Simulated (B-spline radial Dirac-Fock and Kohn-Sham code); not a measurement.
**The Yb-like isoelectronic sequence (70 electrons), Z = 79 to 92**

The computed values come from a B-spline atomic structure program: multi-electron Dirac-Fock with separately optimised hole states, Breit and Lamb-shift corrections added in first order. Binding energies in eV, tabulated ground configurations ([Xe] 4f14 5d2 throughout). Electron correlation is not included.

```
  ion      3s   3d5/2  5p1/2  outermost level  NIST ionisation energy
 Au⁹⁺  3600.5  2373.7  225.8       146.7 (5d)               149 ± 2.2
Hg¹⁰⁺  3759.5  2485.8  255.2       170.3 (5d)               173 ± 2.4
Tl¹¹⁺  3923.6  2601.1  286.1       195.1 (5d)               198 ± 2.5
Pb¹²⁺  4092.7  2719.7  318.5       221.2 (5d)                 224 ± 3
Bi¹³⁺  4267.0  2841.4  352.3       248.6 (5d)                 252 ± 3
Po¹⁴⁺  4446.4  2966.2  387.5       277.2 (5d)                 281 ± 3
At¹⁵⁺  4631.3  3094.2  424.2       307.0 (5d)                 311 ± 3
Rn¹⁶⁺       ?       ?      ?                ?                       ?
Fr¹⁷⁺  5016.8  3359.5  501.9       370.2 (5d)                 375 ± 3
Ra¹⁸⁺  5217.9  3496.7  542.9       403.6 (5d)                 409 ± 3
Ac¹⁹⁺  5424.7  3637.1  585.4       438.2 (5d)                 444 ± 4
Th²⁰⁺  5636.9  3780.5  629.4       473.9 (5d)                 480 ± 4
Pa²¹⁺  5855.3  3926.9  674.8       510.9 (5d)                 518 ± 4
 U²²⁺  6079.2  4076.4  721.8       549.0 (5d)                 557 ± 4
```

Q: Fill in the row of Rn¹⁶⁺.

A: 3s 4821.3, 3d5/2 3225.3, 5p1/2 462.3, outermost 338.0 (5d), NIST 342 ± 3 eV.

NIST's values are for the lowest levels; a dash marks a value that is missing or belongs to another shell. Their kind here: theoretical. Where a p, d or f shell is open in either ion the computed value averages over both j values and all terms, while the table refers to the lowest levels; that difference holds spin-orbit splitting (largest in heavy or highly charged ions), term energies where several electrons share open shells, and correlation, and it can reach 10 % or more.
